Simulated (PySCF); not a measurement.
## How the method moves the HOMO and LUMO of `CN[SiH2][SiH2]P`

Compound: CH10NPSi2.
Numbering: `[CH3:1][NH:2][SiH2:3][SiH2:4][PH2:5]` (hydrogens: H6, H7, H8 on C1; H9 on N2; H10, H11 on Si3; H12, H13 on Si4; H14, H15 on P5)

Structure used (PBE0-D3(BJ)/def2-SVP), in Å, numbered top down from 1:
```xyz
15
CH10NPSi2 angstrom
C     -2.8741    0.5093    0.3665
N     -1.5956    0.2066   -0.2327
Si    -0.1397   -0.0923    0.6576
Si     1.6655    0.0571   -0.8300
P      3.5686   -0.4707    0.2934
H     -3.4882    1.1367   -0.3009
H     -3.4729   -0.3838    0.6321
H     -2.7240    1.0852    1.2935
H     -1.6623   -0.1820   -1.1667
H     -0.0288    0.9480    1.7278
H     -0.0544   -1.4249    1.3575
H      1.8171    1.4604   -1.3271
H      1.4287   -0.8242   -2.0204
H      3.2202   -1.8510    0.4165
H      4.3432   -0.6781   -0.8887
```

Basis pcSseg-1 throughout (PySCF), one geometry. The structure is a single PBE0-D3(BJ)/def2-SVP conformer in the gas phase; no vibrational or solvent corrections.

Q: How do the orbital energies, the gap and the dipole change with the method?

A: 
| method | kind | HOMO (eV) | LUMO (eV) | gap (eV) | μ (D) | SCF cycles |
| --- | --- | --- | --- | --- | --- | --- |
| BLYP | GGA | -5.29 | -0.86 | 4.42 | 1.95 | 13 |
| OPBE | GGA | -5.42 | -0.85 | 4.56 | 2.10 | 14 |
| PBE | GGA | -5.42 | -1.05 | 4.37 | 2.04 | 13 |
| B97-D | GGA | -5.43 | -0.88 | 4.54 | 2.00 | 13 |
| LDA | LDA | -5.50 | -1.28 | 4.22 | 2.10 | 13 |
| KT2 | GGA | -5.50 | -1.19 | 4.31 | 1.94 | 14 |
| KT3 | GGA | -5.53 | -1.03 | 4.50 | 1.91 | 14 |
| BP86 | GGA | -5.53 | -1.11 | 4.42 | 2.06 | 13 |
| B97-2 | global hybrid | -6.52 | -0.22 | 6.30 | 2.06 | 12 |
| B3LYP | global hybrid | -6.53 | -0.39 | 6.14 | 1.99 | 12 |
| PBE0 | global hybrid | -6.77 | -0.24 | 6.53 | 2.08 | 12 |
| mPW1PW91 | global hybrid | -6.81 | -0.22 | 6.59 | 2.08 | 12 |
| BHandHLYP | global hybrid | -8.02 | 0.67 | 8.70 | 2.03 | 12 |
| CAM-B3LYP | range-separated hybrid | -8.12 | 0.82 | 8.94 | 2.04 | 12 |
| wB97X-D | range-separated hybrid | -8.66 | 1.47 | 10.12 | 2.16 | 13 |
| LC-wPBE | range-separated hybrid | -9.50 | 1.90 | 11.40 | 2.19 | 13 |
| HF | Hartree–Fock | -9.92 | 2.91 | 12.83 | 2.14 | 10 |

The HOMO spans 4.63 eV, from BLYP down to HF, and the gap runs from 4.22 eV (LDA) to 12.83 eV (HF). Over the methods BLYP (0 %), OPBE (0 %), PBE (0 %), B97-D (0 %), LDA (0 %), KT2 (0 %), KT3 (0 %), BP86 (0 %), B97-2 (21 %), B3LYP (20 %), PBE0 (25 %), mPW1PW91 (25 %), BHandHLYP (50 %), HF (100 %), a straight line through the gap against the share of exact exchange rises by 0.84 eV for each 10 % (correlation coefficient 0.999). The dipole ranges from 1.91 D (KT3) to 2.19 D (LC-wPBE). This basis has no diffuse functions.

Cost: 16 timed runs behind this (inputs of 15 atoms) took 8.1 to 30 s of wall time each (median 23 s), on one thread (processor not recorded). For example: HF/pcSseg-1 NMR shielding, 8.1 s; LDA/pcSseg-1 NMR shielding, 17 s; BLYP/pcSseg-1 NMR shielding, 22 s; OPBE/pcSseg-1 NMR shielding, 23 s; B97-D/pcSseg-1 NMR shielding, 25 s; LC-wPBE/pcSseg-1 NMR shielding, 30 s. The times give a sense of scale, and aren't a controlled comparison.
